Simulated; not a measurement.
Results of a calculation; reference values are marked as such.
Correlation energies from several functionals, in hartree. Species: Rg [Rn] 5f14 6d10 7s1; Cm+ [Rn] 5f7 7s2; Zr17+ [Ar] 3d5; C2+ [He] 2s2; Sb3+ [Kr] 4d10 5s2. Code: a radial shooting solver on a logarithmic mesh with Libxc functionals. Model: non-relativistic Kohn-Sham, exchange-only PBE, spin-polarised, spherical densities, point nucleus. Every spin shell is full or empty, so the densities are truly spherical. Functionals are evaluated on that one density, not self-consistently.

| functional | Rg | Cm+ | Zr17+ | C2+ | Sb3+ |
|---|---|---|---|---|---|
| PW92 | -12.083 | -10.088 | -2.4292 | -0.27378 | -4.7265 |
| VWN5 | -12.129 | -10.128 | -2.4399 | -0.27493 | -4.7472 |
| Wigner | -6.0190 | -5.0557 | -1.1766 | -0.19943 | -2.5869 |
| Chachiyo | -11.964 | -9.9765 | -2.3905 | -0.26794 | -4.6663 |
| PBEsol | -8.1586 | -6.7072 | -1.3285 | -0.11769 | -2.9658 |
| PW91 | -7.8445 | -6.4375 | -1.2864 | -0.10830 | -2.8364 |
| AM05 | -11.465 | -9.5404 | -2.2413 | -0.24006 | -4.4055 |
| TPSS | -7.3385 | -6.0069 | -1.1539 | -0.097308 | -2.6237 |
| revTPSS | -7.3891 | -6.0544 | -1.1666 | -0.10233 | -2.6533 |
| r2SCAN | -7.3972 | -6.0919 | -1.1487 | -0.096423 | -2.6328 |
| B95 | -9.1850 | -7.5179 | -1.5149 | -0.11621 | -3.2223 |
| Tao-Mo | -7.2171 | -5.8933 | -1.0942 | -0.074140 | -2.5350 |

Time and hardware: 5 timed runs behind this needed 0.07 to 0.32 s of wall time each (median 0.19 s), on one thread (processor not recorded).
